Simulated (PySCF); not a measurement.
# Calculated properties of Sn(SnH3)4 (Sn5H12)

Species: Sn(SnH3)4.
Geometry (PBE0-D3(BJ)/def2-SVP, Å), atoms numbered from 1 in this order:
```xyz
17
Sn5H12 angstrom
Sn    -0.006   -0.006    0.005
Sn     1.537    1.257   -1.945
Sn     1.575   -1.803    1.441
Sn    -2.099   -1.380   -1.228
Sn    -1.022    1.922    1.749
H      3.028    0.436   -2.170
H      0.699    1.277   -3.443
H      1.870    2.877   -1.487
H      3.152   -1.894    0.771
H      1.709   -1.308    3.079
H      0.883   -3.373    1.405
H     -1.956   -3.068   -0.957
H     -2.070   -1.098   -2.920
H     -3.610   -0.853   -0.611
H     -2.723    1.758    1.904
H     -0.679    3.497    1.162
H     -0.318    1.756    3.305
```

From PBE0-D3(BJ)/def2-SVP geometry optimisation, gas phase, def2 core potentials past Kr (PySCF):

```
Rotational constants A, B, C : 0.195, 0.194, 0.193 GHz
```

PBE0/def2-SVPD ground state and vertical TDDFT (core frozen in the response) (PySCF):

```
Dipole moment                            : 0.03 D
HOMO energy                              : -7.31 eV
LUMO energy                              : -1.39 eV
HOMO–LUMO gap                            : 5.92 eV
Lowest singlet excitation                : 5.10 eV (243 nm, f = 0.223 summed over 2 states within 0.01 eV)
Lowest triplet excitation (Tamm–Dancoff) : 4.43 eV
Static isotropic polarisability          : 244.1 au
```

KT2/pcSseg-1 (def2-TZVP on Sn) ground state and GIAO shieldings (PySCF):

```
1H chemical shifts (computed TMS as zero) by class : 4.80 (H6/H7/H8/H9/H10/H11/H12/H13/H14/H15/H16/H17) ppm
```

Monoisotopic mass from the formula: 611.6049 u.

In wavenumbers S1 is 41100 cm⁻¹ (1 eV = 8065.54 cm⁻¹). The vertical singlet–triplet gap S1 − T1 is 0.67 eV (TDDFT singlet less Tamm–Dancoff triplet). The rotational constants are those of a nearly spherical top. The principal polarisabilities are 243.3, 244.3 and 244.6 au; their mean is the isotropic value. No computed singlet falls in the visible range (750 to 380 nm, 1.65 to 3.26 eV); S1 lies 1.84 eV above its blue end. The largest Löwdin shares of the LUMO are 0.17 on Sn1, 0.12 on Sn4, 0.11 on Sn5 and 0.11 on Sn3. With B = h/(8π²I), that is 505.379 GHz u Å² over I, the principal moments of inertia are 2592.7, 2599.1 and 2618.3 u Å² (most abundant isotopes). S1 lies 0.82 eV below the HOMO–LUMO gap.

Atoms past krypton carry effective core potentials; spin–orbit coupling is left out. Atoms bound to Sn lack the heavy atom's spin–orbit term in their shielding, so their NMR values are less reliable.

For the TDDFT job (PBE0/def2-SVPD), hardware: one thread, AMD EPYC (x86_64), on a shared host. Cost: 4.2 min wall (grids of density and orbitals included), 1.5 GiB resident at most.
